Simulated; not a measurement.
Series: M@E16 Frank-Kasper cages with 68 valence electrons. All species are isolated molecules in the gas phase. Each species was relaxed from one start; no search for lower structures was made at this level. Multiplicities of some members were assumed. In the def2 sets, heavy atoms carry core potentials.

Method: PBE0-D3(BJ)/def2-SVPD // PBE-D3(BJ)/def2-SVP. All candidates: neutral, multiplicity 1.

* **LUMO**: -2.98 eV
* **HOMO**: -6.70 eV
* **HOMO–LUMO gap**: 3.72 eV

Say which member has these values.
A) Ti@Si16
B) Hf@Si16
C) Zr@Si16
D) Hf@Ge16

A, Ti@Si16. The others give Hf@Ge16: -3.09 eV, -6.39 eV, 3.31 eV; Zr@Si16: -3.18 eV, -6.79 eV, 3.61 eV; Hf@Si16: -3.18 eV, -6.75 eV, 3.56 eV
